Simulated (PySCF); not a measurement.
PySCF was given this input:
```python
from pyscf import gto, scf, dft

mol = gto.Mole()
mol.atom = '''
    Sb   -0.00000000   -0.00000000   -1.35280165
    Sb    0.00000000    0.00000000    1.35280165
'''
mol.basis = 'sto-3g'
mol.spin = 2
mol.verbose = 4
mol.build()

mf = dft.UKS(mol)
mf.xc = 'b3lyp'
mf.kernel()
```

Predict the dipole moment from B3LYP/STO-3G in PySCF.

0.00 D

Give the HOMO energy at the level B3LYP/STO-3G.

-2.24 eV

What is the computed nuclear repulsion energy (B3LYP/STO-3G)?

508.7183 Eh

What Mulliken (on the basis functions themselves) charges in atom order does B3LYP/STO-3G give?

Sb1 0.00, Sb2 0.00

The input sets two unpaired electrons, so the HOMO energy is that of triplet Sb2, an excited state: the ground state of Sb2 is a closed-shell singlet.
